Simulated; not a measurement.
Reactions of `C=C[SiH2][AlH2]`.

Gas-phase electronic energies from the program, PBE0-D4/def2-TZVP geometries. CCSD(T)/CBS adds triple-zeta CCSD(T) − MP2 to the extrapolated MP2 energy (def2 sets, frozen cores). This one scheme is used for every species. DFT in def2-TZVPP. One conformer a species, not always the lowest.

```
                                                           reaction  ωB97X-V (kcal/mol)  HF/CBS(def2) (kcal/mol)  ωB97M-V (kcal/mol)  CCSD/CBS(def2) (kcal/mol)  CCSD(T)/CBS(def2) (kcal/mol)
                  `C=C[SiH2][AlH2]` + NH₃ → `N[SiH2][AlH2]` + `C=C`                -9.0                    -11.9                -8.9                       -9.1                          -8.4
`C=C[SiH2][AlH2]` + `F[SiH](F)S` → `C=C[SiH2]S[SiH](F)F` + `[AlH3]`               -16.8                    -16.7               -18.4                      -16.5                         -16.9
     `C=C[SiH2][AlH2]` + `NB(O)F` → `OB(F)[NH][AlH2]` + `C=C[SiH3]`               -24.9                    -28.0               -26.5                      -25.4                         -25.2
           `C=C[SiH2][AlH2]` + `NCN` → `NC[NH][AlH2]` + `C=C[SiH3]`               -23.7                    -25.9               -25.4                      -24.3                         -24.2
 `C=C[SiH2][AlH2]` + `[OH][AlH2]` → `[AlH2][O][SiH2][AlH2]` + `C=C`               -23.3                    -29.6               -23.1                      -24.1                         -23.1
```

Largest T1 diagnostic: 0.013, for `[AlH2][O][SiH2][AlH2]`.

Wall-clock times of runs on species here (4 to 13 atoms): PBE0-D4/def2-TZVPP single point (14 runs), 0.35 to 4.3 s each on 2 threads, plus one NVIDIA H100 GPU for one of the runs; PBE0-D4/def2-TZVP vibrational analysis (13 runs), 6 s to 3.4 min each on 2 threads. They ran on various AMD EPYC and Arm Neoverse processors (where recorded). Some hosts and some GPUs were shared, and the program was a development build.
